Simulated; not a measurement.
C₃₅H₃₆, a nanocrystal cut from cubic diamond, relaxed as a singlet with RKS PBE-D4/def2-SVP, starting from the GFN2-xTB geometry. Force threshold 0.03 eV/Å.

Single mean-field runs in def2-SVP are fitted with def2-universal-jkfit.

Start:

```xyz
71

C     0.801   -0.795   -2.227
C     1.986    1.063   -1.081
C     0.623    1.532   -3.130
C    -1.362    0.467   -2.040
C    -0.175    2.324   -0.893
C     2.154   -1.252   -0.191
C     0.962   -3.129   -1.345
C    -1.192   -1.871   -1.147
C     0.161   -2.329    0.888
C     3.351    0.613    0.971
C     1.190    1.864    1.159
C     1.358   -0.451    2.049
C     0.000   -0.001    0.000
C    -2.149    1.259    0.180
C    -1.980   -1.080    1.073
C    -0.783    0.798    2.233
C    -3.351   -0.613   -0.969
C    -0.963    3.130    1.342
C    -0.626   -1.532    3.129
C     1.540    0.525   -2.441
C     1.711   -1.815   -1.541
C     2.909    0.064   -0.382
C    -0.441   -0.553   -1.361
C     0.755    1.320   -0.205
C    -0.602    1.776   -2.254
C    -2.597    0.699   -1.170
C    -1.398    2.576   -0.011
C     0.923   -1.014    0.691
C    -0.265   -2.881   -0.473
C    -2.429   -1.619   -0.285
C    -1.061   -2.081    1.773
C     2.119    0.858    1.838
C    -0.044    2.121    2.024
C     0.125   -0.220    2.923
C    -1.235    0.245    0.877
H     0.486   -1.195   -3.200
H     2.524    2.009   -1.228
H     0.312    1.145   -4.104
H     1.156    2.472   -3.294
H    -1.678    0.071   -3.014
H     0.364    3.269   -1.039
H     2.813   -1.977    0.304
H     0.655   -3.528   -2.315
H     1.614   -3.865   -0.868
H    -1.508   -2.264   -2.122
H     0.820   -3.056    1.379
H     3.903    1.546    0.834
H     4.016   -0.101    1.462
H     1.728    2.810    1.011
H     2.018   -1.175    2.543
H    -3.031    1.435    0.809
H    -2.863   -0.905    1.701
H    -1.667    0.975    2.859
H    -3.681   -1.005   -1.934
H    -4.238   -0.443   -0.354
H    -0.439    4.079    1.204
H    -1.840    3.316    1.967
H     0.018   -2.255    3.635
H    -1.504   -1.363    3.758
H     2.424    0.347   -3.067
H     2.597   -1.987   -2.165
H     3.790   -0.115   -1.012
H    -1.264    2.501   -2.742
H    -3.254    1.428   -1.661
H    -2.057    3.299   -0.509
H    -0.806   -3.825   -0.326
H    -2.966   -2.565   -0.139
H    -1.598   -3.027    1.917
H     2.431    1.256    2.812
H     0.273    2.516    2.998
H     0.440    0.178    3.895
```

```tsv
step	energy (eV)	largest force component (eV/Å)	SCF passes
1	-36817.2340	0.504	20
2	-36817.5470	0.222	24
3	-36817.5854	0.013	24
```

Force components are those of the run's own axes.

End:

Cartesian coordinates in Å:
```
C 0.814 -0.802 -2.249
C 2.007 1.068 -1.094
C 0.630 1.546 -3.155
C -1.377 0.477 -2.059
C -0.185 2.348 -0.904
C 2.175 -1.262 -0.202
C 0.970 -3.157 -1.354
C -1.206 -1.894 -1.151
C 0.155 -2.353 0.896
C 3.377 0.618 0.978
C 1.200 1.880 1.179
C 1.369 -0.450 2.071
C 0.000 0.000 0.000
C -2.170 1.275 0.174
C -1.998 -1.096 1.082
C -0.785 0.808 2.257
C -3.377 -0.618 -0.977
C -0.970 3.157 1.354
C -0.630 -1.546 3.155
C 1.552 0.533 -2.465
C 1.723 -1.837 -1.558
C 2.936 0.066 -0.383
C -0.449 -0.563 -1.386
C 0.767 1.344 -0.208
C -0.604 1.792 -2.279
C -2.623 0.701 -1.182
C -1.411 2.604 -0.007
C 0.939 -1.032 0.702
C -0.264 -2.911 -0.478
C -2.455 -1.632 -0.288
C -1.071 -2.099 1.794
C 2.142 0.865 1.853
C -0.048 2.144 2.043
C 0.123 -0.226 2.950
C -1.257 0.251 0.892
H 0.488 -1.204 -3.236
H 2.550 2.031 -1.239
H 0.321 1.164 -4.152
H 1.173 2.501 -3.327
H -1.694 0.070 -3.047
H 0.368 3.305 -1.050
H 2.841 -1.999 0.304
H 0.664 -3.577 -2.336
H 1.636 -3.906 -0.873
H -1.523 -2.291 -2.143
H 0.830 -3.086 1.397
H 3.942 1.565 0.840
H 4.062 -0.100 1.477
H 1.747 2.839 1.024
H 2.038 -1.190 2.567
H -3.065 1.450 0.815
H -2.894 -0.911 1.719
H -1.686 0.985 2.890
H -3.719 -1.018 -1.956
H -4.285 -0.448 -0.360
H -0.441 4.125 1.219
H -1.859 3.359 1.990
H 0.023 -2.282 3.673
H -1.516 -1.383 3.806
H 2.451 0.349 -3.095
H 2.621 -2.007 -2.193
H 3.827 -0.116 -1.025
H -1.279 2.527 -2.773
H -3.286 1.442 -1.682
H -2.080 3.334 -0.514
H -0.817 -3.865 -0.325
H -2.995 -2.593 -0.136
H -1.618 -3.058 1.934
H 2.454 1.266 2.843
H 0.276 2.538 3.031
H 0.446 0.182 3.934
```

By distances, no bond broke or formed. The bond that changes most is C13–C23, from 1.53 to 1.56 Å (atoms count from 1).

No frequencies were taken in this run, so the end may be a saddle point.

Hardware: 2 threads of AMD EPYC 7R13 on a shared host and a share (18 GiB) of an NVIDIA H100 80GB HBM3. Wall time 46 s.
